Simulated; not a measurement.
Species: Cm21+. Configuration: [Xe] 4f14 5d7 (the NIST ground configuration). Method: scalar-relativistic Kohn-Sham, PBEsol, spin-polarised, spherical densities, finite nucleus; open shells are filled with parallel spins first (spin-orbit coupling, left out, can overturn this in heavy ions); Fermi nuclear charge, rms radius 5.8153 fm; computed with a radial shooting solver on a logarithmic mesh with Libxc functionals.

Radial electron density D(r) = 4 pi r^2 rho(r):

r (bohr)   D(r) (e/bohr)  spin D(r)
0.0006898          17.19  -0.000142
0.0007903          20.51  -0.000168
0.0009054          24.39  -0.000199
0.001046           29.20  -0.000237
0.001198           34.45  -0.000278
0.001373           40.47  -0.000323
0.001585           47.71  -0.000378
0.001816           55.39  -0.000434
0.002081           63.88  -0.000494
0.002403           73.68  -0.000561
0.002753           83.54  -0.000625
0.003179           94.38  -0.000691
0.003642           104.7  -0.000749
0.004173           114.6  -0.000799
0.004819           124.1  -0.000838
0.005521           131.6  -0.000858
0.006326           137.1  -0.000855
0.007306           140.3  -0.000817
0.00837            140.4  -0.000729
0.009589           137.9  -0.000551
0.01107            133.2  -0.000160
0.01269            128.1   0.000608
0.01454            124.0    0.00217
0.01679            123.0    0.00557
0.01923            127.0     0.0119
0.02204            136.7     0.0237
0.02545            152.2     0.0464
0.02916            168.8     0.0835
0.0334             183.2      0.143
0.03858            190.9      0.241
0.0442             188.1      0.371
0.05104            175.8      0.550
0.05848            161.3      0.741
0.067              152.0      0.916
0.07737            154.3       1.02
0.08864            167.1      0.975
0.1016             181.1      0.754
0.1173             184.0      0.380
0.1344             168.9     0.0601
0.154              142.7    0.00631
0.1778             119.9      0.416
0.2037             115.5       1.15
0.2334             125.5       1.83
0.2695             134.8       1.93
0.3088             127.3       1.25
0.3538             103.1      0.308
0.4086             72.66     0.0120
0.4681             52.40       1.07
0.5363             43.22       3.16
0.6193             38.73       5.26
0.7096             32.48       5.94
0.8195             22.29       4.96
0.9388             12.48       3.19
1.076              5.476       1.56
1.242              1.716      0.538
1.423             0.4249      0.143
1.63             0.07547     0.0268
1.883           0.007993    0.00296
2.157          0.0006122   0.000231

D(r) has 4 maxima, at r = 0.00785, 0.0398, 0.112, 0.274 bohr, and minima at 0.0161, 0.0703, 0.196 bohr, inside which lie 1.83, 10.79, 30.09 electrons.

Cost: the run behind this took 0.3 s of wall time on one thread (processor not recorded).
